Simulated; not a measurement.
A geometry relaxed with B3LYP-D3(BJ)/def2-TZVP run with an electronic-structure code, charge 0, multiplicity 1:

```xyz
15

O     -3.3696     0.4561    -1.1619
Si    -1.9730    -0.2209    -0.5769
Si    -0.5361     1.3272     0.4516
Si     1.3158     0.1961     1.3442
Si     2.2473    -1.2001    -0.2926
H     -3.2960     1.1798    -1.7887
H     -1.2073    -0.8966    -1.6587
H     -2.4118    -1.2445     0.3966
H     -0.0523     2.2937    -0.5716
H     -1.2443     2.0975     1.5067
H      2.3341     1.1605     1.8342
H      0.8733    -0.6334     2.4947
H      2.5666    -0.4117    -1.5079
H      3.4879    -1.8545     0.1897
H      1.2654    -2.2493    -0.6593
```

Write the SMILES and the bond lengths and angles.

`O[SiH2][SiH2][SiH2][SiH3]`
Bonded distances (Å): O1–Si2 1.659, O1–H6 0.960, Si2–Si3 2.349, Si2–H7 1.488, Si2–H8 1.479, Si3–Si4 2.346, Si3–H9 1.488, Si3–H10 1.486, Si4–Si5 2.344, Si4–H11 1.486, Si4–H12 1.486, Si5–H13 1.483, Si5–H14 1.483, Si5–H15 1.483. Bond angles (°): Si2–O1–H6 118.3, O1–Si2–Si3 113.6, O1–Si2–H7 111.2, O1–Si2–H8 105.4, Si3–Si2–H7 107.6, Si3–Si2–H8 110.4, H7–Si2–H8 108.5, Si2–Si3–Si4 109.4, Si2–Si3–H9 109.0, Si2–Si3–H10 111.2, Si4–Si3–H9 108.5, Si4–Si3–H10 110.9, H9–Si3–H10 107.8, Si3–Si4–Si5 109.6, Si3–Si4–H11 110.7, Si3–Si4–H12 109.2, Si5–Si4–H11 110.2, Si5–Si4–H12 109.1, H11–Si4–H12 108.1, Si4–Si5–H13 109.9, Si4–Si5–H14 111.6, Si4–Si5–H15 109.3, H13–Si5–H14 108.7, H13–Si5–H15 108.4, H14–Si5–H15 108.8.
